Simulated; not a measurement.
Relaxation path of C2H6Si (intended: SMILES C=C[SiH3]) (positions of C2 and Si3 exchanged). Method: PBE/def2-TZVP, restricted.

```xyz
9

C      1.4863    -0.1227    -0.3303
C     -1.2719     0.0456     0.0011
Si     0.4960     0.0952     0.5354
H      1.2822    -0.3358    -1.3752
H      2.5173    -0.0885     0.0063
H      0.7238     0.3064     1.5751
H     -1.9799    -0.9963     0.7593
H     -1.3576    -0.2545    -1.4362
H     -1.8962     1.3505     0.2644
```
Charge 0, spin multiplicity 1.

Energy above the end point at the optimiser's evaluations (trial steps that it rejected included):

```
evaluation | kcal/mol
        1 | ############################## 252.98
        2 | ######## 68.99
        3 | ### 27.11
        4 |  4.04
        5 |  2.03
        6 |  1.48
        7 |  0.48
        8 |  0.36
        9 |  0.09
       10 |  0.03
       11 |  0.01
       12 |  0.01
       13 |  0.00
       14 |  0.00
       15 |  0.00
       16 |  0.00
       17 |  0.00
```

Distances along the way (Å):

```json
[
 {"evaluation": "1", "C1–C2": "2.78", "C2–H6": "2.56", "Si3–H7": "2.72", "Si3–H8": "2.73"},
 {"evaluation": "4", "C1–C2": "3.12", "C2–H6": "2.88", "Si3–H7": "2.50", "Si3–H8": "2.47"},
 {"evaluation": "7", "C1–C2": "3.15", "C2–H6": "2.87", "Si3–H7": "2.49", "Si3–H8": "2.50"},
 {"evaluation": "10", "C1–C2": "3.18", "C2–H6": "2.84", "Si3–H7": "2.49", "Si3–H8": "2.47"},
 {"evaluation": "13", "C1–C2": "3.18", "C2–H6": "2.84", "Si3–H7": "2.49", "Si3–H8": "2.48"},
 {"evaluation": "17", "C1–C2": "3.18", "C2–H6": "2.84", "Si3–H7": "2.49", "Si3–H8": "2.48"}
]
```

Outcome: the exchange has already put Si between the two carbons, and the relaxation keeps that connectivity, ending at the isomer SMILES C=[SiH]C; minimum (Cs). Another start of this set ends 4.69 kcal/mol lower at this level (the intended structure, SMILES C=C[SiH3]; Cs).
